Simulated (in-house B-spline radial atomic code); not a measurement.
Orbital energies and mean radii along the 60-electron series, configuration [Kr] 4d10 4f14. The effective charge is n√(-2ε), a non-relativistic measure. Computed with an all-electron radial atomic-structure program (B-spline basis): Dirac-Hartree-Fock, average of the configuration, finite nuclei.

For ions that NIST doesn't list, the configuration is carried over from the isoelectronic series.

```tsv
ion	Z	energy of 4d5/2 (Eh)	mean radius of 4d5/2 (bohr)	energy of 4f5/2 (Eh)	mean radius of 4f5/2 (bohr)	effective charge of 4d5/2
Db45+	105	-103.71	0.28761	-87.543	0.26528	57.609
Sg46+	106	?	?	?	?	?
Bh47+	107	-111.28	0.27963	-94.589	0.25706	59.674
Hs48+	108	-115.16	0.27581	-98.209	0.25314	60.706
Mt49+	109	-119.11	0.27208	-101.89	0.24934	61.737
Ds50+	110	-123.12	0.26845	-105.64	0.24565	62.768
Rg51+	111	-127.19	0.26491	-109.45	0.24207	63.798
Cn52+	112	?	?	?	?	?
Fl54+	114	-139.8	0.25482	-121.28	0.23195	66.885
Mc55+	115	?	?	?	?	?
Lv56+	116	-148.53	0.2485	-129.48	0.22566	68.941
Ts57+	117	-152.99	0.24546	-133.68	0.22264	69.969
Og58+	118	-157.51	0.24248	-137.94	0.2197	70.996
```

Task: Fill in the row of Sg46+.

Result: energy of 4d5/2 (Eh): -107.46; mean radius of 4d5/2 (bohr): 0.28357; energy of 4f5/2 (Eh): -91.034; mean radius of 4f5/2 (bohr): 0.2611; effective charge of 4d5/2: 58.642.

Task: Fill in the row of Cn52+.

Result: energy of 4d5/2 (Eh): -131.33; mean radius of 4d5/2 (bohr): 0.26146; energy of 4f5/2 (Eh): -113.33; mean radius of 4f5/2 (bohr): 0.2386; effective charge of 4d5/2: 64.827.

Task: Fill in the row of Mc55+.

Result: energy of 4d5/2 (Eh): -144.13; mean radius of 4d5/2 (bohr): 0.25162; energy of 4f5/2 (Eh): -125.35; mean radius of 4f5/2 (bohr): 0.22876; effective charge of 4d5/2: 67.913.

Task: How does the screening of 4d5/2 change?

Result: Z less the effective charge goes from 47.39 at Z = 105 to 47.00 at Z = 118.

Time and hardware: 13 timed runs behind this took 0.67 to 1.4 s of wall time each (median 0.88 s), on one thread (processor not recorded).
